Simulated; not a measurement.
Q: Es III, configuration [Rn] 5f11. Method: Dirac Kohn-Sham, Slater X-alpha with alpha = 0.758, spin-unpolarised, spherical densities, point nucleus; open shells are shared between the two j in proportion to 2j + 1; computed with a radial shooting solver on a logarithmic mesh with Libxc functionals. Some entries of the table are withheld. Estimate them.

| orbital | occ. | eigenvalue (eV) | r(max) (bohr) |
|---|---|---|---|
| 1s1/2 | 2 | -139052.0 | 0.007035 |
| 2s1/2 | 2 | -26755.06 | 0.04315 |
| 2p1/2 | 2 | -25859.03 | 0.03009 |
| 2p3/2 | 4 | -20291.60 | 0.04000 |
| 3s1/2 | 2 | -6923.613 | (1) |
| 3p1/2 | 2 | -6516.575 | 0.1127 |
| 3p3/2 | 4 | -5207.981 | 0.1323 |
| 3d3/2 | 4 | -4584.278 | 0.1010 |
| 3d5/2 | 6 | -4330.939 | 0.1061 |
| 4s1/2 | 2 | -1848.583 | 0.2713 |
| 4p1/2 | 2 | -1661.320 | 0.2666 |
| 4p3/2 | 4 | -1306.992 | 0.3036 |
| 4d3/2 | 4 | -1015.654 | (2) |
| 4d5/2 | 6 | -952.4007 | (3) |
| 4f5/2 | 6 | -567.8299 | 0.2507 |
| 4f7/2 | 8 | -550.3222 | 0.2551 |
| 5s1/2 | 2 | -434.3064 | 0.5524 |
| 5p1/2 | 2 | -357.5103 | 0.5641 |
| 5p3/2 | 4 | -265.9680 | 0.6382 |
| 5d3/2 | 4 | -154.7261 | 0.6764 |
| 5d5/2 | 6 | -141.1600 | 0.6998 |
| 6s1/2 | 2 | -72.9953 | 1.161 |
| 6p1/2 | 2 | -50.2895 | (4) |
| 6p3/2 | 4 | -36.1561 | (5) |
| 5f5/2 | 4.71429 | (6) | 0.8354 |
| 5f7/2 | 6.28571 | (7) | 0.8533 |

A: 
(1) 3s1/2 r(max) (bohr): 0.1224
(2) 4d3/2 r(max) (bohr): 0.2901
(3) 4d5/2 r(max) (bohr): 0.3004
(4) 6p1/2 r(max) (bohr): 1.258
(5) 6p3/2 r(max) (bohr): 1.477
(6) 5f5/2 eigenvalue (eV): -20.5242
(7) 5f7/2 eigenvalue (eV): -18.6775

Timing: the calculation behind this took 0.28 s (wall time) on one thread (processor not recorded).
